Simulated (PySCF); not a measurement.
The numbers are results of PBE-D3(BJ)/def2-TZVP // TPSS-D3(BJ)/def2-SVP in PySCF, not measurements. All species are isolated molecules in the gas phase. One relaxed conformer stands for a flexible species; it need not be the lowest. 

Reference species: [Zn(F)(N(CH3)2)] (neutral, multiplicity 1).

| Quantity | Result |
|---|---|
| LUMO | -1.88 eV |
| HOMO | -4.97 eV |

Changed species: [Zn(F)2] (0 of 2 F replaced by N(CH3)2; the reference has 1 of 2 F replaced by N(CH3)2).

What does the change do to the LUMO and HOMO?

the LUMO drops by 1.10 eV, to -2.98 eV; the HOMO falls by 3.61 eV, to -8.58 eV.
